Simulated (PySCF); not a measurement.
# Partial charges of `N#CCP=C=C(F)C(F)(F)F`

C5H2F4NP.
Numbering: `[N:1]#[C:2][CH2:3][P:4]=[C:5]=[C:6]([F:7])[C:8]([F:9])([F:10])[F:11]` (hydrogens: H12, H13 on C3)

Cartesian coordinates in Å at the GFN2-xTB level; atoms count from 1:
```
atom  x, y, z in Å
N1     2.8917    0.9636    1.2727
C2     2.5927    0.3187    0.3784
C3     2.2024   -0.4703   -0.7537
P4     0.8365    0.4029   -1.7383
C5    -0.2627    0.6026   -0.5465
C6    -1.2771    0.7495    0.2547
F7    -1.4872    1.8277    1.0344
C8    -2.3424   -0.3147    0.4402
F9    -3.5637    0.1252    0.1203
F10   -2.4040   -0.7699    1.6958
F11   -2.0866   -1.3728   -0.3467
H12    3.0643   -0.6194   -1.4101
H13    1.8317   -1.4426   -0.4190
```

Density: PBE0/pcSseg-1 (PySCF); schemes: Mulliken, IAO, Hirshfeld and ESP-fitted. One conformer (not necessarily the lowest) at the GFN2-xTB geometry, without solvent, vibrations or thermal averaging.

Problem. Tabulate the Mulliken, IAO, Hirshfeld and ESP-fitted charges.

Solution. In e; atoms taken as equivalent share a row and are averaged (×n: the atom named and its like, n in all):

```json
{"atom": "N1", "environment": "nitrile nitrogen", "Mulliken": "-0.225", "IAO": "-0.234", "Hirshfeld": "-0.219", "ESP-fitted": "-0.409"}
{"atom": "C2", "environment": "nitrile carbon", "Mulliken": "+0.059", "IAO": "+0.135", "Hirshfeld": "+0.070", "ESP-fitted": "+0.172"}
{"atom": "C3", "environment": "sp3 carbon bound to phosphorus", "Mulliken": "-0.426", "IAO": "-0.473", "Hirshfeld": "-0.083", "ESP-fitted": "+0.285"}
{"atom": "P4", "environment": "phosphorus bonded to 2 C", "Mulliken": "+0.505", "IAO": "+0.509", "Hirshfeld": "+0.208", "ESP-fitted": "-0.046"}
{"atom": "C5", "environment": "central carbon of cumulated double bonds", "Mulliken": "-0.296", "IAO": "-0.324", "Hirshfeld": "-0.107", "ESP-fitted": "+0.013"}
{"atom": "C6", "environment": "outer carbon of cumulated double bonds", "Mulliken": "+0.166", "IAO": "+0.233", "Hirshfeld": "+0.057", "ESP-fitted": "+0.046"}
{"atom": "F7", "environment": "vinyl fluorine", "Mulliken": "-0.240", "IAO": "-0.235", "Hirshfeld": "-0.061", "ESP-fitted": "-0.098"}
{"atom": "C8", "environment": "CF3 carbon", "Mulliken": "+0.804", "IAO": "+0.798", "Hirshfeld": "+0.254", "ESP-fitted": "+0.468"}
{"atom": "F9/F10/F11", "environment": "fluorine of a CF3 group", "Mulliken": "-0.254", "IAO": "-0.269", "Hirshfeld": "-0.089", "ESP-fitted": "-0.156"}
{"atom": "H12/H13", "environment": "methylene hydrogen", "Mulliken": "+0.208", "IAO": "+0.198", "Hirshfeld": "+0.073", "ESP-fitted": "+0.018"}
```

Mean size of the charges over all atoms: IAO 0.319 e, Mulliken 0.300 e, ESP-fitted 0.157 e, Hirshfeld 0.113 e. Each set sums to the total charge, 0, to within 0.001 e. The ESP scheme is a least-squares fit of atom-centred charges to the potential on four shells outside the van der Waals surface, with the total charge fixed. The Hirshfeld scheme divides the density at each point in proportion to the densities of the neutral, spherically averaged free atoms.

Some averages cover members that differ in this geometry: H12/H13, ESP-fitted -0.001 to +0.038; F9/F10/F11, ESP-fitted -0.177 to -0.144 e.

Lowest charge. The schemes don't all agree: Mulliken C3 (-0.426); IAO C3 (-0.473); Hirshfeld N1 (-0.219); ESP-fitted N1 (-0.409).

Highest charge. All schemes agree: Mulliken C8 (+0.804); IAO C8 (+0.798); Hirshfeld C8 (+0.254); ESP-fitted C8 (+0.468).

Problem. How closely do the schemes follow one another over all atoms?

Solution. Correlation coefficient and root-mean-square difference: Mulliken with IAO 1.00, 0.033 e; IAO with Hirshfeld 0.93, 0.245 e; Mulliken with Hirshfeld 0.93, 0.233 e; Hirshfeld with ESP-fitted 0.66, 0.159 e; Mulliken with ESP-fitted 0.51, 0.304 e; IAO with ESP-fitted 0.50, 0.316 e.

Problem. How many electrons does the Hirshfeld scheme count on P4?

Solution. Z − q = 15 − (+0.208) = 14.792.

Problem. Sum the charges by element, for elements with more than one atom.

Solution. 
| element | atoms | Mulliken | IAO | Hirshfeld | ESP-fitted |
| --- | --- | --- | --- | --- | --- |
| C | 5 | +0.307 | +0.370 | +0.192 | +0.984 |
| F | 4 | -1.003 | -1.041 | -0.327 | -0.566 |
| H | 2 | +0.416 | +0.396 | +0.146 | +0.037 |

Run time: the PBE0/pcSseg-1 NMR shielding run behind this (13 atoms in its input) took 28 s of wall time on one thread of Arm Neoverse V2, with a peak memory of 0.89 GiB. The host was shared with other jobs.
